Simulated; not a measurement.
Consider the formal hydrolysis of a C–S bond: `SC[NH][GeH3]` + H₂O → `OC[NH][GeH3]` + H₂S.

Gas-phase electronic energies from the program, PBE0-D4/def2-TZVP geometries. CCSD(T)/CBS adds triple-zeta CCSD(T) − MP2 to the extrapolated MP2 energy (def2 sets, frozen cores). This one scheme is used for every species. Functionals use def2-TZVPP. For Ge outer-core shells are correlated without core-valence functions, which leaves a few kJ/mol of doubt a bond. Scalar relativity is left out up to krypton. Each species was taken in one conformer, which may not be the lowest.

```csv
level,ΔE (kJ/mol)
PBE-D4,23.4
PBE0-D4,21.5
r2SCAN,17.7
HF/CBS(def2),2.6
```

Question: What does CCSD(T)/CBS give? (Estimate.)

Answer: the program gave: +24.4 kJ/mol. The listed levels differ from it by -1.0, -2.9, -6.7, -21.8 kJ/mol.

Largest T1 diagnostic among the species: 0.011.

In def2-TZVPP, CCSD(T) changes the Hartree–Fock value by +15.7 kJ/mol (the triples alone add +3.1 kJ/mol) and MP2 changes it by +23.4 kJ/mol. The D4 term adds +6.6 kJ/mol with B3LYP and +3.6 kJ/mol with PBE0; it sums over pairs of atoms, weighted by their polarisabilities, and B3LYP, whose exchange is more repulsive, gets the larger term.

B3LYP here is the variant with VWN-RPA as its local correlation; programs differ in this.

CCSD(T)/CBS has its own doubt, a few kJ/mol and more with outer-core shells, so smaller differences from it don't rank the levels.

Wall-clock times of runs on species here (3 to 11 atoms): PBE-D4/def2-TZVPP single point (4 runs), 0.2 to 2.5 s each; PBE0-D4/def2-TZVPP single point (4 runs), 0.2 to 3 s each; PBE0-D4/def2-TZVP relaxation (4 runs), 0.6 to 39 s each; CCSD(T)/def2-TZVPP single point (4 runs), 0.3 s to 3.1 min each. They ran on 2 to 4 threads of Arm Neoverse V1 or Arm Neoverse V2 (where recorded). Some hosts were shared, and the program was a development build.
